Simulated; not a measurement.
Results of a calculation; reference values are marked as such.
Cr15+, 9 electrons, occupied as 1s1 2s2 2p5 3s1 (not the ground configuration).

Level of theory: scalar-relativistic Kohn-Sham, PBE, spin-polarised, spherical densities, point nucleus; open shells are filled with parallel spins first (a radial shooting solver on a logarithmic mesh with Libxc functionals).

Energy parts (hartree):
| part | energy |
|---|---|
| total | -702.46349 |
| kinetic | 709.64160 |
| electron-nucleus | -1530.56504 |
| Hartree | 146.31787 |
| exchange-correlation | -27.85791 |

Orbitals (lengths in bohr, moments of r in powers of bohr):
| orbital | occ. | eigenvalue (hartree) | <r^4> |
|---|---|---|---|
| 1s up | 1 | -248.1836 | 0.00007009 |
| 1s down | 0 | -243.6436 | 0.00007276 |
| 2s up | 1 | -45.17479 | 0.01349 |
| 2s down | 1 | -44.63382 | 0.01381 |
| 2p up | 3 | -42.07708 | 0.009405 |
| 2p down | 2 | -41.54294 | 0.009671 |
| 3s up | 1 | -17.02069 | 0.4278 |
| 3s down | 0 | -16.65298 | 0.4304 |

The highest occupied level is 3s up at -463.16 eV. The configuration is held as typed, so some empty levels lie below it. Spin moment in Bohr magnetons: 3.

Time and hardware: the run behind this needed 0.08 s on one thread (processor not recorded).
